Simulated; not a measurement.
Results of a calculation; reference values are marked as such.
All-electron atom: neutral fermium in [Rn] 5f12.5 7s1.5 (fractional occupations, a model configuration).

Level of theory: scalar-relativistic Kohn-Sham, PBEsol, spin-polarised, spherical densities, point nucleus; open shells are filled with parallel spins first (spin-orbit coupling, left out, can overturn this in heavy ions) (a radial shooting solver on a logarithmic mesh with Libxc functionals).

Energy parts (hartree):
total: -34725.5958
kinetic: 42674.1550
electron-nucleus: -89633.5844
Hartree: 12776.9758
exchange-correlation: -543.1422

Orbitals (lengths in bohr, moments of r in powers of bohr; <r^-3> diverges for s and p1/2; r(max) is where P^2 peaks):
| orbital | occ. | eigenvalue (hartree) | r(max) | <r^-3> | <1/r> |
|---|---|---|---|---|---|
| 1s up | 1 | -5253.176 | 0.006889 | - | 145.0 |
| 1s down | 1 | -5253.176 | 0.006889 | - | 145.0 |
| 2s up | 1 | -1014.926 | 0.04215 | - | 34.16 |
| 2s down | 1 | -1014.926 | 0.04215 | - | 34.16 |
| 2p up | 3 | -813.5492 | 0.03708 | 68410 | 26.91 |
| 2p down | 3 | -813.5488 | 0.03708 | 68410 | 26.91 |
| 3s up | 1 | -262.7351 | 0.1202 | - | 12.45 |
| 3s down | 1 | -262.7276 | 0.1202 | - | 12.45 |
| 3p up | 3 | -207.9716 | 0.1253 | 17160 | 10.45 |
| 3p down | 3 | -207.9636 | 0.1253 | 17160 | 10.45 |
| 3d up | 5 | -166.9461 | 0.1029 | 1750 | 9.592 |
| 3d down | 5 | -166.9397 | 0.1029 | 1750 | 9.592 |
| 4s up | 1 | -69.93737 | 0.2666 | - | 5.454 |
| 4s down | 1 | -69.93225 | 0.2666 | - | 5.453 |
| 4p up | 3 | -52.14129 | 0.2896 | 4714 | 4.665 |
| 4p down | 3 | -52.13686 | 0.2896 | 4714 | 4.665 |
| 4d up | 5 | -36.51584 | 0.2920 | 445.3 | 4.207 |
| 4d down | 5 | -36.51089 | 0.2920 | 445.3 | 4.207 |
| 4f up | 7 | -20.70878 | 0.2496 | 102.7 | 3.869 |
| 4f down | 7 | -20.70133 | 0.2496 | 102.7 | 3.869 |
| 5s up | 1 | -15.97096 | 0.5422 | - | 2.524 |
| 5s down | 1 | -15.94859 | 0.5420 | - | 2.525 |
| 5p up | 3 | -10.26900 | 0.6084 | 1219 | 2.136 |
| 5p down | 3 | -10.24088 | 0.6082 | 1221 | 2.137 |
| 5d up | 5 | -4.92358 | 0.6784 | 96.44 | 1.792 |
| 5d down | 5 | -4.89136 | 0.6780 | 96.61 | 1.793 |
| 5f up | 7 | -0.10740 | 0.8274 | 11.03 | 1.191 |
| 5f down | 5.5 | -0.07685 | 0.8273 | 10.94 | 1.185 |
| 6s up | 1 | -2.13847 | 1.139 | - | 1.060 |
| 6s down | 1 | -2.11022 | 1.140 | - | 1.057 |
| 6p up | 3 | -0.85787 | 1.402 | 171.6 | 0.7952 |
| 6p down | 3 | -0.83695 | 1.405 | 169.8 | 0.7924 |
| 7s up | 1 | -0.13643 | 3.282 | - | 0.3134 |
| 7s down | 0.5 | -0.12144 | 3.293 | - | 0.3099 |

The highest occupied level is 5f down at -2.091 eV. Summed over all electrons, <r^2> = 84.32 bohr^2, which gives a Langevin (diamagnetic) susceptibility term of -66.8 x 10^-6 cm^3/mol.

The run behind this needed 0.58 s (wall time) on one thread (processor not recorded).
